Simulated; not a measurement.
Np4+, 89 electrons, occupied as [Xe] 4f14 5d10 5f3.5 6s1.5 6p6 (fractional occupations, a model configuration). Calculated with a radial shooting solver on a logarithmic mesh with Libxc functionals: Dirac Kohn-Sham, exchange-only B88, spin-unpolarised, spherical densities, point nucleus; open shells fill j = l - 1/2 first.

Radial electron density D(r) = 4 pi r^2 rho(r):

```
   r/bohr * D(r) (the largest magnitude, 180, reaches the edge; | marks zero)
0.0008379 |     *
0.0009677 |      *
 0.001127 |        *
 0.001301 |          *
 0.001502 |            *
 0.001749 |              *
  0.00202 |                 *
 0.002333 |                   *
 0.002716 |                       *
 0.003137 |                          *
 0.003622 |                              *
 0.004217 |                                 *
  0.00487 |                                     *
 0.005624 |                                       *
 0.006548 |                                          *
 0.007562 |                                           *
 0.008733 |                                           *
  0.01017 |                                           *
  0.01174 |                                         *
  0.01356 |                                        *
  0.01579 |                                      *
  0.01823 |                                      *
  0.02105 |                                       *
  0.02451 |                                          *
  0.02831 |                                              *
  0.03269 |                                                   *
  0.03806 |                                                      *
  0.04395 |                                                      *
  0.05076 |                                                   *
  0.05909 |                                               *
  0.06825 |                                            *
  0.07882 |                                            *
  0.09176 |                                                *
    0.106 |                                                    *
   0.1224 |                                                    *
   0.1425 |                                               *
   0.1645 |                                       *
     0.19 |                                 *
   0.2212 |                                 *
   0.2555 |                                    *
    0.295 |                                      *
   0.3435 |                                 *
   0.3967 |                         *
   0.4581 |                 *
   0.5333 |             *
   0.6159 |            *
   0.7113 |           *
   0.8281 |         *
   0.9564 |      *
    1.104 |    *
    1.286 |   *
    1.485 |  *
    1.715 | *
    1.996 |*
    2.306 |*
    2.663 *
      3.1 *
     3.58 *
    4.135 *
    4.813 *
    5.559 *
```

D(r) has 4 maxima, at r = 0.00859, 0.0416, 0.116, 0.286 bohr, and minima at 0.0178, 0.0728, 0.206 bohr, inside which lie 2.08, 10.85, 30.25 electrons.

Cost: the run behind this took 0.28 s of wall time on one thread of Arm Neoverse N1. The host was shared with other jobs, which can slow a run.
